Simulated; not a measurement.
Coupled-cluster diagnostics for PdCl₂ (the lowest singlet isomer of a short search).

Geometry of the singlet (r2SCAN-D4/def2-TZVP):

```xyz
3

Pd   -0.0240    0.6039    0.6984
Cl    0.5708    0.8946   -1.3647
Cl   -0.5468   -1.4985    0.6663
```

In the def2 sets Pd takes a core potential; there is no spin–orbit coupling. Correlated methods freeze 10 core orbitals; core or outer-core shells of Pd are correlated, in sets that lack core-valence functions. In CCSD on the charge 1 doublet the largest single amplitude is 0.53, so its Hartree–Fock determinant may place the open shell otherwise than the density functionals do. The structure comes from a short search, and lower isomers may exist.

Geometry of the charge 0 triplet (r2SCAN-D4/def2-TZVP):

```xyz
3

Pd   -0.001    0.000    0.001
Cl   -1.505    0.770   -1.376
Cl    1.506   -0.770    1.375
```

Geometry of the charge 0 quintet (r2SCAN-D4/def2-TZVP):

```csv
atom,x (Å),y (Å),z (Å)
Pd1,-0.886,-0.370,0.142
Cl2,0.822,-1.139,-1.160
Cl3,0.064,1.510,1.018
```

**Question.** Estimate the CCSD(T) correlation energy, the shares of MP2 and (T), T1 and the reference's ⟨S²⟩ for: charge 0, singlet, own geometry in def2-TZVPP; charge 0, singlet, own geometry in def2-TZVPD; charge 0, triplet, own geometry in def2-TZVPP; charge 0, quintet, own geometry in def2-TZVPP; charge 1, doublet, vertical in def2-TZVPP; charge -1, doublet, vertical in def2-TZVPD; and the rough time on 4 threads of Arm Neoverse V1 on a shared host.

**Answer.** 
| state | basis | correlation (eV) | MP2 share (%) | (T) share (%) | T1 | ⟨S²⟩ (pure) | wall time | remarks |
| --- | --- | --- | --- | --- | --- | --- | --- | --- |
| charge 0, singlet, own geometry | def2-TZVPP | -29.689 | 95.9 | 4.4 | 0.029 | 0.00 (0.00) | 15 s | restricted SCF unstable |
| charge 0, singlet, own geometry | def2-TZVPD | -24.899 | 95.7 | 4.2 | 0.026 | 0.00 (0.00) | 7.5 s | restricted SCF unstable |
| charge 0, triplet, own geometry | def2-TZVPP | -28.483 | 94.0 | 4.0 | 0.046 | 2.02 (2.00) | 23 s | – |
| charge 0, quintet, own geometry | def2-TZVPP | -27.604 | 92.6 | 4.1 | 0.056 | 6.02 (6.00) | 41 s | large T1 (0.056) |
| charge 1, doublet, vertical | def2-TZVPP | -28.435 | 91.2 | 5.1 | 0.120 | 1.66 (0.75) | 47 s | large T1 (0.120), spin-contaminated (⟨S²⟩ 1.66) |
| charge -1, doublet, vertical | def2-TZVPD | -24.723 | 96.0 | 3.7 | 0.026 | 0.76 (0.75) | 15 s | – |
Customary marks for T1 are 0.02 (closed shells), 0.045 (open shells) and about 0.05 (3d metals). T1 exceeds 0.02 in 6 of 6 rows and 0.045 in 3; the higher it lies, the less the single-reference result can be trusted.
